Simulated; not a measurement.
Ideal-gas functions of CH₅BSeSi, SMILES `[SeH][SiH]1BC1` at 500 K and 1 bar, from a frequency run at PBE0-D4/def2-TZVP.

Molar mass 134.91 g/mol, point group C1 (symmetry number 1), electronic degeneracy 1, moments of inertia 40.634, 331.536, 338.612 u Å². Harmonic wavenumbers (cm⁻¹, unscaled): 131, 164, 188, 271, 383, 553, 569, 645, 652, 751, 786, 854, 874, 990, 1193, 1448, 2253, 2445, 2701, 3098, 3154.

Use S(trans) = R[1.5 ln M + 2.5 ln T − 1.1517]; rotational temperatures θ = 24.2544 K / I; S(rot) = R[ln(√π/σ · √(T³/θAθBθC)) + 1.5]; for each mode x = 1.438777 ν̃/T, S = R[x/(eˣ − 1) − ln(1 − e⁻ˣ)] and H = RT x/(eˣ − 1); 1 cm⁻¹ = 0.0119627 kJ/mol; R = 8.31446 J/(mol·K).

Task: By hand: the entropy, in J/(mol·K).

Result: Translation 180.8. Rotation: θ = 0.5969, 0.0732, 0.0716 K, giving 118.7. Vibration, mode by mode: 16.48, 14.63, 13.52, 10.59, 7.91, 5.28, 5.09, 4.27, 4.20, 3.36, 3.10, 2.66, 2.54, 1.95, 1.23, 0.68, 0.10, 0.06, 0.03, 0.01, 0.01, in all 97.7. Electronic 0.0. Sum 397.2 J/(mol·K).

Task: By hand: H − E and G − E in kJ/mol, counted from the electronic energy.

Result: Zero-point energy ½ × 24103 × 0.0119627 = 144.2; thermal vibration 26.7; translation, rotation and pV give 4 RT = 16.6. H − E = 187.5 kJ/mol, and G − E = 187.5 − 500 × 397.2/1000 = -11.1 kJ/mol.

Vibration gives 25 % of the entropy, 16.5 J/(mol·K) of it from the mode under 150 cm⁻¹: soft modes count most, and the harmonic formula is weakest for them. The sum counts one conformer and one mirror image; others add a mixing term.

Wall times of runs on this molecule (9 atoms): PBE0-D4/def2-TZVP relaxation, 42 s; PBE0-D4/def2-TZVP vibrational analysis, 66 s. They ran on 4 threads of Arm Neoverse V1 (where recorded). Some hosts were shared with other jobs. The program was a development build.
